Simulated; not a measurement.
Reactions of CH₄OS, SMILES `OCS`.

Isolated molecules relaxed with PBE0-D4/def2-TZVP; ΔE leaves out vibrations. CBS: MP2 limit from def2 TZ/QZ plus the TZ coupled-cluster correction, frozen cores. This one scheme is used for every species, atoms too. Functionals use def2-TZVPP. Open shells (•) are unrestricted, without spin–orbit coupling. Spin–orbit coupling would lower the free atoms: a little for C, O, S. Each species was taken in one conformer, which may not be the lowest.

| reaction | ωB97M-V (eV) | r2SCAN-D4 (eV) | CCSD(T)/CBS(def2) (eV) |
| --- | --- | --- | --- |
| `OCS` → C• + 4 H• + O• + S• | 24.88 | 24.77 | 24.80 |
| `OCS` + `O[SiH2]O` → `O[SiH2]OCS` + H₂O | -0.13 | -0.14 | -0.16 |
| `OCS` + `NBF` → `OCNBF` + H₂S | -0.01 | 0.00 | -0.01 |
| `OCS` + `C[SiH2]O` → `C[SiH2]OCO` + H₂S | -0.07 | -0.07 | -0.03 |
| `OCS` → `[CH2]O`• + `[SH]`• | 3.21 | 3.00 | 3.23 |
| `OCS` + `OC=S` → `S=COCS` + H₂O | -0.17 | -0.19 | -0.23 |

Largest T1 diagnostic: 0.018, for `OC=S`.

Wall-clock times of runs on species here: PBE0-D4/def2-TZVP vibrational analysis (9 runs), 0.8 s to 2.1 min each. They ran on 2 to 4 threads of various AMD EPYC, Arm Neoverse and Intel Xeon processors (where recorded). Some shared hosts; development build.
